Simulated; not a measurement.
Cost and result up the ladder for InMe2(NH2) (C₂H₈InN) (12 atoms). The state is a singlet with charge 0. Geometry: r2SCAN-D4/def2-SVP.

```tsv
atom	x (Å)	y (Å)	z (Å)
In1	0.033	0.046	0.019
C2	0.966	-1.157	-1.520
H3	2.038	-0.921	-1.589
H4	0.497	-0.951	-2.494
H5	0.848	-2.229	-1.305
C6	-1.915	-0.058	0.957
H7	-2.121	0.870	1.510
H8	-1.942	-0.901	1.665
H9	-2.707	-0.215	0.210
N10	1.208	1.555	0.713
H11	2.160	1.736	0.407
H12	0.935	2.224	1.426
```

The program on 4 threads of Arm Neoverse V2 on a shared host. Times are rough, and most runs start from the orbitals of an earlier one. ωB97M-V/def2-TZVP serves as the yardstick here, not as an exact answer. Differences are given only for rows in sets of like size (and for xTB, whose basis is part of the method), since another set adds its own error. Binding counts from free atoms at the same level (In doublet, C triplet, H doublet, N quartet; other spins of the atoms weren't run), without zero-point energy or a counterpoise term.

In the def2 sets In takes a core potential, while STO-3G treats all electrons; there is no spin–orbit coupling. HSE06 is defined as in plane-wave codes, on full-range PBE exchange. Correlated methods freeze 7 core orbitals; core or outer-core shells of In are correlated, in sets that lack core-valence functions.

Correlated methods converge slowly with the basis.

| level | functions | wall time |
| --- | --- | --- |
| HF/STO-3G | 50 | 0.3 s |
| PBE-D4/def2-SVP | 108 | 0.9 s |
| PBE0-D4/def2-SVP | 108 | 1.2 s |
| HF/def2-TZVP | 191 | 1.3 s |
| revPBE-D4/def2-TZVP | 191 | 1.7 s |
| PBE-D4/def2-TZVP | 191 | 1.7 s |
| PBE0-D4/def2-TZVP | 191 | 2.3 s |
| HSE06-D4/def2-TZVP | 191 | 2.5 s |
| CAM-B3LYP-D4/def2-TZVP | 191 | 2.7 s |
| r2SCAN-D4/def2-TZVP | 191 | 3.2 s |
| BHLYP-D4/def2-TZVP (with forces) | 191 | 3.8 s |
| ωB97M-V/def2-TZVP | 191 | 7.5 s |
| CCSD(T)/def2-TZVP | 191 | 80 s |

Question: Estimate what each level gives for the binding energy per atom (eV).

Answer: 
```
                           level  binding energy per atom (eV)  difference from ωB97M-V/def2-TZVP (eV)
                       HF/STO-3G                          3.38                                       –
                 PBE-D4/def2-SVP                          3.51                                       –
                PBE0-D4/def2-SVP                          3.46                                       –
                    HF/def2-TZVP                          2.50                                   -0.98
             revPBE-D4/def2-TZVP                          3.43                                   -0.05
                PBE-D4/def2-TZVP                          3.52                                    0.03
               PBE0-D4/def2-TZVP                          3.47                                   -0.01
              HSE06-D4/def2-TZVP                          3.47                                   -0.01
          CAM-B3LYP-D4/def2-TZVP                          3.49                                    0.01
             r2SCAN-D4/def2-TZVP                          3.46                                   -0.02
BHLYP-D4/def2-TZVP (with forces)                          3.38                                   -0.10
               ωB97M-V/def2-TZVP                          3.48                                    0.00
               CCSD(T)/def2-TZVP                          3.35                                   -0.13
```
